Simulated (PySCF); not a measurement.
Cartesian coordinates in Å; atom numbers follow the order of the lines, from 1:
```xyz
19

Re    0.138    0.291   -0.347
C    -0.020    1.360    1.649
C     1.209    0.638    1.624
C     0.905   -0.761    1.578
C    -0.515   -0.886    1.556
C    -1.094    0.410    1.620
H    -0.124    2.441    1.724
H     2.205    1.074    1.671
H     1.624   -1.578    1.584
H    -1.069   -1.825    1.527
H    -2.157    0.639    1.656
C     1.708    0.466   -1.414
O     2.702    0.586   -1.997
C    -0.693    1.673   -1.363
O    -1.211    2.556   -1.906
As   -0.715   -1.375   -1.908
H    -2.188   -1.748   -1.898
H    -0.182   -2.797   -1.867
H    -0.586   -1.170   -3.403
```

Geometry: PBE0-D3(BJ)/def2-SVP; GIAO absolute shieldings from PySCF 2.14.0 with density-fitted response routines, gas phase, scalar relativity only through the core potential, averaged over equivalent atoms.

At wB97X-D/pcSseg-1 (def2-TZVP on Re) (274 basis functions, 120 s wall time on 1 thread of an Arm Neoverse V1, shared host):
```json
{"atoms": "C12/C14", "σ (ppm)": "-47.1"}
{"atoms": "C2/C3/C4/C5/C6", "σ (ppm)": "99.9"}
{"atoms": "H7/H8/H9/H10/H11", "σ (ppm)": "26.68"}
{"atoms": "H17/H18/H19", "σ (ppm)": "26.88"}
{"atoms": "O13/O15", "σ (ppm)": "-65.1"}
{"atoms": "As16", "σ (ppm)": "1521.8"}
```

What do these become at PBE0/pcSseg-1 (def2-TZVP on Re)?

Answers


```
           atoms  σ at PBE0/pcSseg-1 (def2-TZVP on Re)  change
         C12/C14                                 -44.2    +2.9
  C2/C3/C4/C5/C6                                 100.0    +0.1
H7/H8/H9/H10/H11                                 26.55   -0.13
     H17/H18/H19                                 26.56   -0.32
         O13/O15                                 -63.0    +2.1
            As16                                1534.7   +12.9
```

The largest change is at As16 (arsenic bonded to Re, 3 H). Cost: 274 basis functions, 120 s wall time on 1 thread of an Arm Neoverse V1, shared host.

Re is described by an effective core potential, so it has no shielding of its own here; spin–orbit effects on the atoms bonded to it, which can be large, are absent, and the values of these neighbours are rough. Relativistic effects, spin–orbit coupling among them, are left out; they matter for As and for the light atoms bonded to it. The averaged C atoms aren't alike in the static structure (σ from 89 to 107 ppm); the average presumes fast exchange among these sites.
